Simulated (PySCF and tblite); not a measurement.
The numbers below are computed, except where a source is named.
4 constitutional isomers of C7H6O:

```json
{"isomer": "A", "SMILES": "[CH2:1]=[C:2]1[CH:3]=[CH:4][C:5]([CH:6]=[O:7])=[CH:8]1"}
{"isomer": "B", "SMILES": "[O:1]=[CH:2][c:3]1[cH:4][cH:5][cH:6][cH:7][cH:8]1"}
{"isomer": "C", "SMILES": "[O:1]=[CH:2][CH:3]=[C:4]1[CH:5]=[CH:6][CH:7]=[CH:8]1"}
{"isomer": "D", "SMILES": "[O:1]=[c:2]1[cH:3][cH:4][cH:5][cH:6][cH:7][cH:8]1"}
```

Protocol: conformer search, at most 6 conformers an isomer, GFN2-xTB geometries, energies B3LYP/def2-SVP (IEF-PCM, chloroform) (D3(BJ) added where defined), GIAO shieldings B97-2/pcSseg-1 (IEF-PCM, chloroform), weights at 298.15 K with GFN2-xTB thermal terms. Programs: PySCF with density fitting and tblite.

Task: What shifts does each isomer give (ppm; of two unlike H on one atom, a is the less shielded)?

Result: 
A: ¹H (against TMS): 10.11 (H6, 1H), 7.26 (H4, 1H), 7.15 (H8, 1H), 6.94 (H1a, 1H), 6.89 (H1b, 1H), 6.65 (H3, 1H). ¹³C (against TMS): 190.7 (C6), 155.6 (C2), 148.5 (C5), 144.2 (C1), 144.1 (C8), 135.4 (C4), 129.6 (C3).

B: ¹H (against TMS): 10.13 (H2, 1H), 8.31 (H4/H8, 2H), 8.05 (H6, 1H), 7.97 (H5/H7, 2H). ¹³C (against TMS): 195.9 (C2), 139.5 (C6), 137.8 (C3), 135.1 (C4/C8), 132.5 (C5/C7).

C: ¹H (against TMS): 10.36 (H2, 1H), 6.99 (H8, 1H), 6.99 (H7, 1H), 6.84 (H6, 1H), 6.50 (H3, 1H), 6.43 (H5, 1H). ¹³C (against TMS): 196.4 (C2), 164.3 (C4), 145.0 (C7), 142.8 (C6), 135.0 (C3), 131.8 (C5), 124.2 (C8).

D: ¹H (against TMS): 7.55 (H4/H7, 2H), 7.40 (H5/H6, 2H), 7.27 (H3/H8, 2H). ¹³C (against TMS): 186.9 (C2), 150.3 (C3/C8), 141.3 (C5/C6), 140.5 (C4/C7).

Shifts are unscaled: against experiment ¹³C can be off by 15 ppm or more and ¹H by 0.8 ppm. The search found a single conformer for at least one isomer; other rotamers may be missing.

Timing: the calculation behind this (14 atoms in its input) took 4 min of wall time on one thread of Arm Neoverse V1, with a peak memory of 0.94 GiB. The host was shared with other jobs.
